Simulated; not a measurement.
Reactions of C2H8Si2, SMILES `[SiH3]C=C[SiH3]`.

Isolated molecules relaxed with PBE0-D4/def2-TZVP; ΔE leaves out vibrations. CBS: MP2 limit from def2 TZ/QZ plus the TZ coupled-cluster correction, frozen cores. This one scheme is used for every species. Double bonds are as drawn, so ΔE can hold a change between cis and trans. For Ga, Se outer-core shells are correlated without core-valence functions, which leaves a few kJ/mol of doubt a bond. Scalar relativity is left out up to krypton. One conformer a species, not always the lowest.

Question: Order these by ΔE at CCSD(T)/CBS, lowest first. (An estimate is asked.)
A. `[SiH3]/C=C/[SiH3]` + `F[CH2][Al]([SiH3])[SiH3]` → `[SiH3][Al]([SiH3])[SiH3]` + `FC/C=C/[SiH3]`
B. `[SiH3]/C=C/[SiH3]` + `N[SiH2]S` → `N[SiH]([SiH3])S` + `C=C[SiH3]`
C. `[SiH3]/C=C/[SiH3]` + `ClB[SeH]` → `[SiH3][Se]BCl` + `C=C[SiH3]`
D. `[SiH3]/C=C/[SiH3]` + `N=C(F)F` → `FC(F)=N[SiH3]` + `C=C[SiH3]`
E. `[SiH3]/C=C/[SiH3]` + `O=[CH][GaH2]` → `O=[C]([SiH3])[GaH2]` + `C=C[SiH3]`
F. `[SiH3]/C=C/[SiH3]` + `OCF` → `FCO[SiH3]` + `C=C[SiH3]`

Answer: F (-19.5 kcal/mol), C (-14.2 kcal/mol), D (-12.0 kcal/mol), A (-3.3 kcal/mol), B (0.0 kcal/mol), E (+2.7 kcal/mol).

Largest T1 diagnostic: 0.018, for `O=[C]([SiH3])[GaH2]`.

Wall-clock times of runs on species here: PBE0-D4/def2-TZVP vibrational analysis (13 runs), 24 s to 2.8 min each. They ran on 2 to 4 threads of various AMD EPYC, Arm Neoverse and Intel Xeon processors (where recorded), plus one NVIDIA H100 GPU for one of the runs. Some shared hosts and GPUs; development build.
